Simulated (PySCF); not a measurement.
Al2(mu-H)2(Br)4 (Al₂Br₄H₂), SMILES [Br][AlH][Br].[AlH]([Br])[Br] (of the two monomers; the molecule is their bridged dimer), neutral, multiplicity 1.

Geometry: PBE-D3(BJ)/def2-SVP. The isomer is the one that the SMILES or the coordinates give; other isomers of the formula were not compared.

Method: IEF-PCM-PBE0/def2-SVP (PySCF).

The values are the electrostatic part of the solvation free energy, E(continuum) − E(gas) at the gas-phase geometry, in a cavity of scaled van der Waals radii (PySCF's table); cavitation and dispersion terms are not included. A continuum can't describe solvent molecules that bind to the metal. In vacuum the orbital gap is 6.75 eV. The dipole moment in vacuum is 0.00 D.

Computed values in water (ε = 78.36), ethylethanoate (ε = 5.99), dimethylsulfoxide (ε = 46.83):
```
solvent                ε  ΔG(elec) (kcal/mol)  dipole (D)  gap (eV)
-----------------  -----  -------------------  ----------  --------
water              78.36                 -6.6        0.00      7.02
ethylethanoate      5.99                 -4.9        0.00      6.95
dimethylsulfoxide  46.83                 -6.5        0.00      7.01
```
